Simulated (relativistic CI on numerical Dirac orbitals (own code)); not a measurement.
# Line list: Electric-dipole lines, Fl35+

Computed by Dirac-Coulomb-Breit CI, orbitals from a KLI potential per configuration, QED by a radiative potential, unscaled Slater integrals (own radial code, finite nucleus).

Configuration list (outside the closed core [Kr] 4d10 4f14): 5s2.5p6.5d10.5f, 5s2.5p6.5d10.6s, 5s2.5p6.5d10.5g, 5s2.5p6.5d9.5f2, 5s2.5p6.5d10.6p, 5s2.5p6.5d9.5f.6s, 5s2.5p6.5d9.5f.5g, 5s2.5p6.5d10.6d, 5s2.5p5.5d10.5f2, 5s2.5p6.5d9.5f.6p, 5s2.5p6.5d10.6f, 5s2.5p6.5d10.7s, 5s2.5p5.5d10.5f.5g, 5s2.5p6.5d10.7p, 5s.5p6.5d10.5f2, 5s2.5p6.5d10.6g, 5s2.5p6.5d10.7d, 5s2.5p5.5d10.5f.6s, 5s2.5p6.5d10.8s. Double excitations out of closed p, d and f shells are left out; levels of such configurations are missing from the list, as are those of other unlisted configurations, and high levels can miss mixing partners.

```
λ vac (Å)                         Lower                             Upper   A (s⁻¹)  log gf  S velocity/length
   30.251   5s2.5p6.5d10.5f 2F°_5/2 [1]    5s2.5p6.5d9.5f.6p 2F_5/2 [211]  2.69e+12    0.34               0.92
   30.361   5s2.5p6.5d10.5f 2F°_5/2 [1]    5s2.5p6.5d9.5f.6p 2G_7/2 [207]  2.64e+12    0.47               0.93
   30.437   5s2.5p6.5d10.5f 2F°_7/2 [2]    5s2.5p6.5d9.5f.6p 2G_9/2 [224]  2.28e+12    0.50               0.93
   35.447   5s2.5p6.5d10.5f 2F°_5/2 [1]    5s2.5p6.5d9.5f.6p 2F_5/2 [184]  2.68e+12    0.48               0.76
   35.587   5s2.5p6.5d10.5f 2F°_7/2 [2]    5s2.5p6.5d9.5f.6p 2F_7/2 [192]  3.67e+12    0.75               0.76
   35.715   5s2.5p6.5d10.5f 2F°_7/2 [2]    5s2.5p6.5d9.5f.6p 2G_9/2 [191]  2.51e+12    0.68               0.78
   35.744   5s2.5p6.5d10.5f 2F°_5/2 [1]    5s2.5p6.5d9.5f.6p 4H_7/2 [183]  1.44e+12    0.34               0.78
   35.784   5s2.5p6.5d10.5f 2F°_7/2 [2]    5s2.5p6.5d9.5f.6p 2D_5/2 [190]  2.72e+12    0.50               0.78
   36.038   5s2.5p6.5d10.5f 2F°_7/2 [2]    5s2.5p6.5d9.5f.6p 2G_9/2 [188]  1.18e+12    0.36               0.78
   36.038   5s2.5p6.5d10.5f 2F°_5/2 [1]    5s2.5p6.5d9.5f.6p 2G_7/2 [181]  2.07e+12    0.51               0.79
   42.057   5s2.5p6.5d10.5f 2F°_5/2 [1]      5s2.5p6.5d10.6d 2D_5/2 [144]  2.11e+12    0.53               0.61
   42.231   5s2.5p6.5d10.5f 2F°_5/2 [1]      5s2.5p6.5d9.5f2 2F_5/2 [141]  1.12e+13    1.26               0.66
   42.321    5s2.5p6.5d10.6s 2S_1/2 [3]   5s2.5p6.5d9.5f.6s 2P°_3/2 [178]  1.42e+13    1.18               0.68
   42.358    5s2.5p6.5d10.6s 2S_1/2 [3]   5s2.5p6.5d9.5f.6s 2P°_1/2 [177]  1.42e+13    0.88               0.66
   42.360   5s2.5p6.5d10.6p 2P°_1/2 [4]    5s2.5p6.5d9.5f.6p 2D_3/2 [194]  1.43e+13    1.19               0.66
   42.489   5s2.5p6.5d10.6p 2P°_1/2 [4]    5s2.5p6.5d9.5f.6p 2P_1/2 [193]  1.48e+13    0.90               0.63
   42.503   5s2.5p6.5d10.5f 2F°_7/2 [2]      5s2.5p6.5d9.5f2 2F_7/2 [160]  1.31e+13    1.45               0.64
   42.624   5s2.5p6.5d10.5f 2F°_7/2 [2]      5s2.5p6.5d9.5f2 2D_5/2 [157]  9.01e+12    1.17               0.70
   42.723   5s2.5p6.5d10.5f 2F°_5/2 [1]      5s2.5p6.5d9.5f2 2D_3/2 [138]  1.04e+13    1.06               0.72
   42.896   5s2.5p6.5d10.5f 2F°_7/2 [2]      5s2.5p6.5d9.5f2 2G_9/2 [150]  1.12e+13    1.49               0.69
   43.596   5s2.5p6.5d10.5f 2F°_7/2 [2]      5s2.5p6.5d10.6d 2D_5/2 [144]  1.67e+12    0.46               0.82
   43.729   5s2.5p6.5d10.5f 2F°_5/2 [1]      5s2.5p6.5d9.5f2 2G_7/2 [132]  1.06e+13    1.38               0.69
   50.960  5s2.5p6.5d9.5f2 4I_11/2 [12]  5s2.5p6.5d9.5f.5g 4H°_13/2 [347]  9.15e+11    0.70               0.90
   51.168   5s2.5p6.5d9.5f2 2K_13/2 [9]  5s2.5p6.5d9.5f.5g 4L°_15/2 [327]  1.62e+12    1.01               0.94
   51.180   5s2.5p6.5d10.5f 2F°_5/2 [1]       5s2.5p6.5d9.5f2 4H_7/2 [66]  6.52e+11    0.31               0.82
   51.472   5s2.5p6.5d9.5f2 2K_13/2 [9]  5s2.5p6.5d9.5f.5g 2L°_15/2 [321]  1.14e+12    0.86               0.95
   51.479  5s2.5p6.5d9.5f2 4I_11/2 [12]  5s2.5p6.5d9.5f.5g 2I°_13/2 [333]  8.84e+11    0.69               0.93
   51.851  5s2.5p6.5d9.5f2 4K_15/2 [19]  5s2.5p6.5d9.5f.5g 4L°_17/2 [362]  2.25e+12    1.21               0.94
   52.020  5s2.5p6.5d9.5f2 2L_17/2 [25]  5s2.5p6.5d9.5f.5g 4L°_19/2 [377]  1.81e+12    1.17               0.94
   52.738   5s2.5p6.5d10.5f 2F°_7/2 [2]       5s2.5p6.5d9.5f2 2H_9/2 [70]  6.55e+11    0.44               0.75
```

Terms are leading LS components. Brackets give the number of a level in order of energy, since labels repeat. The list gives strong lines, with weight on those to low levels, among the lowest 400 of 812 levels, so that lines to higher ones, which can be the strongest, are missing. Levels whose partners in the same complex of configurations lie outside the list can be far off, and so can their lines. Rates are taken at the computed energies, electric ones in the length gauge. A velocity-to-length ratio far from 1 marks an uncertain rate.

At this charge transitions that keep the count of f electrons are usually good to a few per cent. Terms inside the open d or f shell come out 10 to 20 % too wide with unscaled integrals. Levels that differ in their count of f electrons can be misplaced by several ten thousand cm⁻¹, since the correlation energy of f electrons is missing or only estimated; rates across such gaps can be off by orders of magnitude.

LS names give the leading component of a level, which can be under half, so a name can repeat, a term be missing and a line seem to break the LS rules.

The calculation behind this took 3.6 s of wall time on one thread of Arm Neoverse N1. The host was shared with other jobs.
